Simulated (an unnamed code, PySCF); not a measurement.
Process, species as SMILES: [NH]C1CCC1 -> NC1[CH]CC1
Structures are relaxed separately at B3LYP-D3(BJ)/def2-TZVP in the unnamed code, one conformer each, not searched for the lowest.

Quantity: isomerisation energy (electronic energy difference), in kcal/mol. Cores are frozen in the correlated levels unless marked. Open shells are spin-unrestricted. No spin-orbit coupling. Non-relativistic. CBS marks a two-point X^-3 extrapolation of the correlation energy; Hartree-Fock from the larger set. The bracket is a focal-point correction in the basis named.

RI-MP2/CBS(cc-pVTZ,cc-pVQZ)+[CCSD(T)-MP2]/cc-pVTZ (unnamed code) gives 2.3 kcal/mol.

Another calculation gave 2.6 kcal/mol. Which level was it?
A) SVWN5/def2-TZVPD (unnamed code)
B) r2SCAN/def2-TZVPD (unnamed code)
C) HF/def2-TZVPD (PySCF)

B, r2SCAN/def2-TZVPD (unnamed code). The others give -0.4 (SVWN5), 6.9 (HF) kcal/mol.
